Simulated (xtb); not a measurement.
xtb input (GFN2-xTB):

```bash
xtb mol.xyz --gfn 2 --sp --chrg 0 --uhf 2
```
mol.xyz:
```
3

Be     0.00000000     0.00000000     0.00000000
H      0.00000000     0.00000000     1.33008694
H     -0.00000000    -0.00000000    -1.33008694
```

Output:

```
-----------------------------------------------------------
     |                   =====================                   |
     |                           x T B                           |
     |                   =====================                   |
     |                         S. Grimme                         |
     |          Mulliken Center for Theoretical Chemistry        |
     |                    University of Bonn                     |
      -----------------------------------------------------------

   xtb is free software: you can redistribute it and/or modify it under
   the terms of the GNU Lesser General Public License as published by
   the Free Software Foundation, either version 3 of the License, or
   (at your option) any later version.

   xtb is distributed in the hope that it will be useful,
   but WITHOUT ANY WARRANTY; without even the implied warranty of
   MERCHANTABILITY or FITNESS FOR A PARTICULAR PURPOSE.  See the
   GNU Lesser General Public License for more details.

   Cite this work as:
   * C. Bannwarth, E. Caldeweyher, S. Ehlert, A. Hansen, P. Pracht,
     J. Seibert, S. Spicher, S. Grimme, WIREs Comput. Mol. Sci., 2020, 11,
     e01493. DOI: 10.1002/wcms.1493

   for GFN2-xTB:
   * C. Bannwarth, S. Ehlert and S. Grimme., J. Chem. Theory Comput., 2019,
     15, 1652-1671. DOI: 10.1021/acs.jctc.8b01176
   for GFN1-xTB:
   * S. Grimme, C. Bannwarth, P. Shushkov, J. Chem. Theory Comput., 2017,
     13, 1989-2009. DOI: 10.1021/acs.jctc.7b00118
   for GFN0-xTB:
   * P. Pracht, E. Caldeweyher, S. Ehlert, S. Grimme, ChemRxiv, 2019, preprint.
     DOI: 10.26434/chemrxiv.8326202.v1
   for GFN-FF:
   * S. Spicher and S. Grimme, Angew. Chem. Int. Ed., 2020, 59, 15665-15673.
     DOI: 10.1002/anie.202004239

   for ALPB and GBSA implicit solvation:
   * S. Ehlert, M. Stahn, S. Spicher, S. Grimme, J. Chem. Theory Comput.,
     2021, 17, 4250-4261. DOI: 10.1021/acs.jctc.1c00471

   for ddCOSMO and CPCM-X implicit solvation:
   * M. Stahn, S. Ehlert, S. Grimme, J. Phys. Chem. A,
     2023, XX, XXXX-XXXX. DOI: 10.1021/acs.jpca.3c04382

   for DFT-D4:
   * E. Caldeweyher, C. Bannwarth and S. Grimme, J. Chem. Phys., 2017,
     147, 034112. DOI: 10.1063/1.4993215
   * E. Caldeweyher, S. Ehlert, A. Hansen, H. Neugebauer, S. Spicher,
     C. Bannwarth and S. Grimme, J. Chem. Phys., 2019, 150, 154122.
     DOI: 10.1063/1.5090222
   * E. Caldeweyher, J.-M. Mewes, S. Ehlert and S. Grimme, Phys. Chem. Chem. Phys.
     2020, 22, 8499-8512. DOI: 10.1039/D0CP00502A

   for sTDA-xTB:
   * S. Grimme and C. Bannwarth, J. Chem. Phys., 2016, 145, 054103.
     DOI: 10.1063/1.4959605

   in the mass-spec context:
   * V. Asgeirsson, C. Bauer and S. Grimme, Chem. Sci., 2017, 8, 4879.
     DOI: 10.1039/c7sc00601b
   * J. Koopman and S. Grimme, ACS Omega 2019, 4, 12, 15120-15133.
     DOI: 10.1021/acsomega.9b02011

   for metadynamics refer to:
   * S. Grimme, J. Chem. Theory Comput., 2019, 155, 2847-2862
     DOI: 10.1021/acs.jctc.9b00143

   for SPH calculations refer to:
   * S. Spicher and S. Grimme, J. Chem. Theory Comput., 2021, 17, 1701-1714
     DOI: 10.1021/acs.jctc.0c01306

   for ONIOM refer to:
   * C. Plett, A. Katbashev, S. Ehlert, S. Grimme, M. Bursch,
     Phys. Chem. Chem. Phys., 2023, 25, 17860-17868. DOI: 10.1039/D3CP02178E

   for DIPRO refer to:
   * J. Kohn, N. Gildemeister, S. Grimme, D. Fazzi, A. Hansen,
     J. Chem. Phys., 2023, just accepted.

   for PTB refer to:
   * S. Grimme, M. Mueller, A. Hansen, J. Chem. Phys., 2023, 158, 124111.
     DOI: 10.1063/5.0137838

   with help from (in alphabetical order)
   P. Atkinson, C. Bannwarth, F. Bohle, G. Brandenburg, E. Caldeweyher
   M. Checinski, S. Dohm, S. Ehlert, S. Ehrlich, I. Gerasimov, C. Hölzer
   A. Katbashev, J. Kohn, J. Koopman, C. Lavigne, S. Lehtola, F. März, M. Müller,
   F. Musil, H. Neugebauer, J. Pisarek, C. Plett, P. Pracht, F. Pultar,
   J. Seibert, P. Shushkov, S. Spicher, M. Stahn, M. Steiner, T. Strunk,
   J. Stückrath, T. Rose, and J. Unsleber

   ID    Z sym.   atoms
    1    4 Be     1
    2    1 H      2, 3

           -------------------------------------------------
          |                Calculation Setup                |
           -------------------------------------------------

           -------------------------------------------------
          |                 G F N 2 - x T B                 |
           -------------------------------------------------

        Reference                      10.1021/acs.jctc.8b01176
      * Hamiltonian:
        H0-scaling (s, p, d)           1.850000    2.230000    2.230000
        zeta-weighting                 0.500000
      * Dispersion:
        s8                             2.700000
        a1                             0.520000
        a2                             5.000000
        s9                             5.000000
      * Repulsion:
        kExp                           1.500000    1.000000
        rExp                           1.000000
      * Coulomb:
        alpha                          2.000000
        third order                    shell-resolved
        anisotropic                    true
        a3                             3.000000
        a5                             4.000000
        cn-shift                       1.200000
        cn-exp                         4.000000
        max-rad                        5.000000

          ...................................................
          :                      SETUP                      :
          :.................................................:
          :  # basis functions                   6          :
          :  # atomic orbitals                   6          :
          :  # shells                            4          :
          :  # electrons                         4          :
          :  max. iterations                   250          :
          :  Hamiltonian                  GFN2-xTB          :
          :  restarted?                      false          :
          :  GBSA solvation                  false          :
          :  PC potential                    false          :
          :  electronic temp.          300.0000000     K    :
          :  accuracy                    1.0000000          :
          :  -> integral cutoff          0.2500000E+02      :
          :  -> integral neglect         0.1000000E-07      :
          :  -> SCF convergence          0.1000000E-05 Eh   :
          :  -> wf. convergence          0.1000000E-03 e    :
          :  Broyden damping             0.4000000          :
          :  net charge                          0          :
          :  unpaired electrons                  2          :
          ...................................................

 iter      E             dE          RMSdq      gap      omega  full diag
   1     -1.2038975 -0.120390E+01  0.140E+01    0.00       0.0  T
   2     -1.4491323 -0.245235E+00  0.103E+01    0.00       1.0  T
   3     -1.4614812 -0.123489E-01  0.623E+00    0.00       1.0  T
   4     -1.4575581  0.392318E-02  0.320E+00    0.00       1.0  T
   5     -1.4651369 -0.757881E-02  0.178E-01    0.00       1.0  T
   6     -1.4651406 -0.376534E-05  0.782E-02    0.00       1.0  T
   7     -1.4651466 -0.595624E-05  0.160E-02    0.00       3.6  T
   8     -1.4651467 -0.856319E-07  0.255E-03    0.00      22.6  T
   9     -1.4651467 -0.122245E-07  0.307E-04    0.00     188.1  T
  10     -1.4651467 -0.281700E-09  0.602E-06    0.00    9591.5  T

   *** convergence criteria satisfied after 10 iterations ***

         #    Occupation            Energy/Eh            Energy/eV
      -------------------------------------------------------------
         1        2.0000           -0.3895220             -10.5994
         2        1.0000           -0.3588834              -9.7657
         3        0.5000           -0.0296654              -0.8072 (HOMO)
         4        0.5000           -0.0296654              -0.8072 (LUMO)
         5                          0.1892102               5.1487
         6                          0.9547480              25.9800
      -------------------------------------------------------------
                  HL-Gap            0.0000000 Eh            0.0000 eV
             Fermi-level           -0.2019340 Eh           -5.4949 eV

 transition dipole moment (au) for excitation:           2           3
     X       Y       Z
   0.0000   0.0000   0.0000  total (au/Debye):    0.000   0.000
 dE (eV)             :    8.958
 oscillator strength :  0.12259E-23

 SCC (total)                   0 d,  0 h,  0 min,  0.002 sec
 SCC setup                      ...        0 min,  0.000 sec (  7.834%)
 Dispersion                     ...        0 min,  0.000 sec (  1.470%)
 classical contributions        ...        0 min,  0.000 sec (  1.507%)
 integral evaluation            ...        0 min,  0.000 sec (  6.408%)
 iterations                     ...        0 min,  0.001 sec ( 58.428%)
 molecular gradient             ...        0 min,  0.000 sec (  8.839%)
 printout                       ...        0 min,  0.000 sec ( 14.735%)

         :::::::::::::::::::::::::::::::::::::::::::::::::::::
         ::                     SUMMARY                     ::
         :::::::::::::::::::::::::::::::::::::::::::::::::::::
         :: total energy              -1.453295531629 Eh    ::
         :: gradient norm              0.002987937270 Eh/a0 ::
         :: HOMO-LUMO gap              0.000000004145 eV    ::
         ::.................................................::
         :: SCC energy                -1.465146685617 Eh    ::
         :: -> isotropic ES           -0.049780601206 Eh    ::
         :: -> anisotropic ES          0.000965137642 Eh    ::
         :: -> anisotropic XC          0.002132425343 Eh    ::
         :: -> dispersion             -0.000421984094 Eh    ::
         :: repulsion energy           0.011851153988 Eh    ::
         :: add. restraining           0.000000000000 Eh    ::
         :: total charge               0.000000000000 e     ::
         :::::::::::::::::::::::::::::::::::::::::::::::::::::

           -------------------------------------------------
          |                Property Printout                |
           -------------------------------------------------

    * Orbital Energies and Occupations

         #    Occupation            Energy/Eh            Energy/eV
      -------------------------------------------------------------
         1        2.0000           -0.3895220             -10.5994
         2        1.0000           -0.3588834              -9.7657
         3        0.5000           -0.0296654              -0.8072 (HOMO)
         4        0.5000           -0.0296654              -0.8072 (LUMO)
         5                          0.1892102               5.1487
         6                          0.9547480              25.9800
      -------------------------------------------------------------
                  HL-Gap            0.0000000 Eh            0.0000 eV
             Fermi-level           -0.2019340 Eh           -5.4949 eV

     #   Z          covCN         q      C6AA      α(0)
     1   4 Be       1.758     0.391    15.052     9.013
     2   1 H        0.879    -0.196    10.538     5.082
     3   1 H        0.879    -0.196    10.538     5.082

 Mol. C6AA /au·bohr⁶  :        101.635322
 Mol. C8AA /au·bohr⁸  :       2211.336451
 Mol. α(0) /au        :         19.176768

Wiberg/Mayer (AO) data.
largest (>0.10) Wiberg bond orders for each atom

 ---------------------------------------------------------------------------
     #   Z sym  total        # sym  WBO       # sym  WBO       # sym  WBO
 ---------------------------------------------------------------------------
     1   4 Be   0.963 --     2 H    0.481     3 H    0.481
     2   1 H    0.783 --     1 Be   0.481     3 H    0.301
Note: The following floating-point exceptions are signalling: IEEE_DENORMAL
normal termination of xtb
     3   1 H    0.783 --     1 Be   0.481     2 H    0.301
 ---------------------------------------------------------------------------

Topologies differ in total number of bonds
Writing topology from bond orders to xtbtopo.mol

molecular dipole:
                 x           y           z       tot (Debye)
 q only:        0.000       0.000      -0.000
   full:        0.000       0.000      -0.000       0.000
molecular quadrupole (traceless):
                xx          xy          yy          xz          yz          zz
 q only:        1.237       0.000       1.237       0.000       0.000      -2.473
  q+dip:        0.543       0.000       0.543       0.000       0.000      -1.085
   full:        0.686      -0.000       0.686       0.000       0.000      -1.372

           -------------------------------------------------
          | TOTAL ENERGY               -1.453295531629 Eh   |
          | GRADIENT NORM               0.002987937270 Eh/α |
          | HOMO-LUMO GAP               0.000000004145 eV   |
           -------------------------------------------------

------------------------------------------------------------------------
------------------------------------------------------------------------
 total:
 SCF:
```
